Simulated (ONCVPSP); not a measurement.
Transferability test, ONCV potential for At (Z = 85)

ONCVPSP 4.0.1 input, shortened (lines: element, Z, core and valence counts, functional; n l f; lmax; l rc ep ncon nbas qcut; lloc lpopt rc5 dvloc0; l nproj debl; icmod fcfact rcfact), PBEsol, scalar-relativistic:

```
  At 85.00   10    5  -116133      upf
    1    0    2.00
    2    0    2.00
    2    1    6.00
    3    0    2.00
    3    1    6.00
    3    2   10.00
    4    0    2.00
    4    1    6.00
    4    2   10.00
    4    3   14.00
    5    0    2.00
    5    1    6.00
    5    2   10.00
    6    0    2.00
    6    1    5.00
    2
    0    1.45    0.00    4    7   10.80
    1    1.70    0.00    4    9    7.10
    2    1.45    0.00    4    9   12.70
    2    5    1.45    0.00
    0    2    1.00
    1    2    0.90
    2    0    3.20
    0    0.00    0.00
```

Energies are relative to the spin-unpolarised reference configuration 5s2 5p6 5d10 6s2 6p5; without spin polarisation the order of configurations can differ from experiment.

```tsv
valence configuration	charge	ΔE all-electron (eV)	error AE − PS (meV)
5s2 5p6 5d10 6s2 6p3	+2	29.276	-15
5s2 5p6 5d10 6s2 6p2	+3	56.973	-30
5s2 5p6 5d9 6s2 6p6	0	34.706	-11
```

Task: What are ΔE and the potential's error for 5s2 5p6 5d10 6s2 6p4?

Result: ΔE = 10.520 eV all-electron; the error (AE − PS) is -4.9 meV.

Levels in the configuration 5s2 5p6 5d9 6s2 6p6:

```
level  all-electron (eV)  pseudo (eV)
   5s           -192.457     -192.374
   5p           -122.306     -122.270
   5d            -44.198      -44.182
   6s            -21.321      -21.312
   6p             -7.662       -7.661
```

Timing: the ONCVPSP run behind this needed 4.1 s of wall time on one thread (processor not recorded).
